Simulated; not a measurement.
Species: Nd. Configuration: [Xe] 4f4 6s2. Method: scalar-relativistic Kohn-Sham, exchange-only r2SCAN, spin-unpolarised, spherical densities, finite nucleus; meta-GGA in the generalised Kohn-Sham scheme; Fermi nuclear charge, rms radius 4.9123 fm; computed with a radial shooting solver on a logarithmic mesh with Libxc functionals.

Unscreened Slater integrals over Kohn-Sham orbitals (eV).

integral     value
F0(4f,4f)   23.187
F2(4f,4f)   10.463
F4(4f,4f)   6.4663
F6(4f,4f)   4.6257
F0(4f,6s)   6.7676
G3(4f,6s)  0.27874
F0(4f,5p)   16.365
F2(4f,5p)   6.0792
G2(4f,5p)   3.7117
G4(4f,5p)   2.7416
F0(4f,5s)   18.253
G3(4f,5s)   4.0129
F0(6s,6s)   5.2373
F0(6s,5p)   6.5942
G1(6s,5p)  0.38864
F0(6s,5s)   6.6684
G0(6s,5s)  0.20749
F0(5p,5p)   14.198
F2(5p,5p)   7.6509
F0(5p,5s)   15.195
G1(5p,5s)   10.182
F0(5s,5s)   16.494

Derived for the open shells (J is the average intra-shell exchange parameter used in DFT+U). 4f: F4/F2 = 0.618, F6/F2 = 0.442, J = (286 F2 + 195 F4 + 250 F6)/6435 = 0.8407 eV.

The calculation behind this took 0.31 s of wall time on one thread (processor not recorded).
